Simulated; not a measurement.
Correlation energies from several functionals, in hartree. Species: Mo [Kr] 4d5 5s1; Tl3+ [Xe] 4f14 5d10; Xe [Xe]; Cn [Rn] 5f14 6d10 7s2; K+ [Ar]. Calculated with a radial shooting solver on a logarithmic mesh with Libxc functionals: non-relativistic Kohn-Sham, LDA (Slater exchange, Perdew-Wang correlation), spin-polarised, spherical densities, point nucleus. Every spin shell is full or empty, so the densities are truly spherical. Functionals are evaluated on that one density, not self-consistently.

| functional | Mo | Tl3+ | Xe | Cn | K+ |
|---|---|---|---|---|---|
| PW92 | -3.8147 | -8.3068 | -5.1782 | -12.205 | -1.4704 |
| VWN5 | -3.8323 | -8.3408 | -5.2002 | -12.251 | -1.4772 |
| PBE | -2.0798 | -4.8926 | -2.9155 | -7.4196 | -0.72331 |
| P86 | -2.3611 | -5.4869 | -3.3069 | -8.2934 | -0.82168 |
| PW91 | -2.2538 | -5.2492 | -3.1463 | -7.9240 | -0.79133 |
| AM05 | -3.5420 | -7.8348 | -4.8285 | -11.581 | -1.3372 |
| revTPSS | -2.1039 | -4.9278 | -2.9530 | -7.4666 | -0.74416 |
| SCAN | -2.0871 | -4.9046 | -2.9078 | -7.4783 | -0.70963 |
| r2SCAN | -2.1045 | -4.9183 | -2.9265 | -7.4781 | -0.71662 |

Time and hardware: 5 timed runs behind this took 0.1 to 0.28 s of wall time each (median 0.18 s), on one thread (processor not recorded).
